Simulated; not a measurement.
`O=CB(O)[SiH3]` + `O[SiH2][SiH2]O` → `O=CO[SiH2][SiH2]O` + `OB[SiH3]`  (substitution at a C–B bond)

Computed with an electronic-structure code on PBE0-D4/def2-TZVP structures; ΔE is electronic, products minus reactants. CCSD(T)/CBS is the MP2 limit (def2-TZVPP, def2-QZVPP) plus CCSD(T) − MP2 in def2-TZVPP, frozen cores. DFT in def2-TZVPP. B3LYP here is the variant with VWN-RPA as its local correlation; programs differ in this. One conformer a species, not always the lowest.

`O=CB(O)[SiH3]`:

Cartesian coordinates in Å:
```
O 1.602 -1.270 -1.696
C 0.995 -1.174 -0.651
B 0.120 0.177 -0.411
O 0.196 1.018 -1.450
Si -0.979 0.599 1.234
H 1.062 -2.001 0.087
H 0.771 0.625 -2.132
H -0.111 0.521 2.444
H -2.041 -0.436 1.393
H -1.615 1.940 1.182
```

`O[SiH2][SiH2]O`:

Z-matrix (Å, degrees):
```
Si
Si 1 2.355
O 1 1.666 2 99.0
H 1 1.492 2 114.6 3 -117.8
H 1 1.492 2 114.8 3 118.1
O 2 1.652 1 104.4 3 4.7
H 2 1.489 1 112.0 3 -115.1
H 2 1.488 1 112.5 3 123.9
H 3 0.958 1 118.7 2 -179.1
H 6 0.962 2 113.9 1 -4.7
```

`O=CO[SiH2][SiH2]O`:

Cartesian coordinates in Å:
```
O 0.329 -0.731 1.733
C 0.136 -1.737 1.098
O -0.414 -1.785 -0.096
Si -0.964 -0.337 -0.845
Si 0.608 1.401 -0.655
O 0.626 2.023 0.864
H 0.409 -2.737 1.462
H -1.206 -0.792 -2.236
H -2.263 -0.003 -0.205
H 1.931 0.861 -1.083
H 0.226 2.498 -1.581
H 0.580 1.341 1.544
```

`OB[SiH3]`:

Z-matrix (Å, degrees):
```
Si
B 1 2.027
H 1 1.492 2 109.6
H 1 1.488 2 113.7 3 -121.5
H 1 1.492 2 109.6 3 117.0
O 2 1.350 1 119.4 3 121.3
H 2 1.206 1 121.4 3 -58.6
H 6 0.962 2 113.7 1 -180.0
```

```tsv
level	ΔE (eV)
B3LYP-D4	-0.51
B2PLYP	-0.47
r2SCAN	-0.54
HF/def2-TZVPP	-0.55
```

(1) What does CCSD(T)/CBS give? (Estimate.)

Largest T1 diagnostic among the species: 0.016.

Results:

(1) Computed: -0.39 eV. The listed levels differ from it by -0.12, -0.08, -0.15, -0.16 eV.

In def2-TZVPP, CCSD(T) changes the Hartree–Fock value by +0.13 eV (the triples alone add −0.01 eV) and MP2 changes it by +0.11 eV. The D4 term adds −0.04 eV with B3LYP and −0.02 eV with PBE0; it sums over pairs of atoms, weighted by their polarisabilities, and B3LYP, whose exchange is more repulsive, gets the larger term.

CCSD(T)/CBS has its own doubt, a few kJ/mol and more with outer-core shells, so smaller differences from it don't rank the levels.

Wall times of runs on species here (8 to 12 atoms): PBE0-D4/def2-TZVPP single point (4 runs), 1.9 to 5 s each on 2 to 4 threads, plus one NVIDIA H100 GPU for one of the runs; MP2/def2-QZVPP single point (4 runs), 3.3 to 29 s each on 2 to 4 threads, plus one NVIDIA H100 GPU for one of the runs; PBE0-D4/def2-TZVP relaxation (4 runs), 19 to 43 s each on 2 to 4 threads, plus one NVIDIA H100 GPU for one of the runs; PBE0-D4/def2-TZVP vibrational analysis (3 runs), 57 s to 3 min each on 2 to 4 threads. They ran on AMD EPYC 7R13 or Arm Neoverse V1 (where recorded). Some hosts and some GPUs were shared, so the times are rough. The program was a development build.
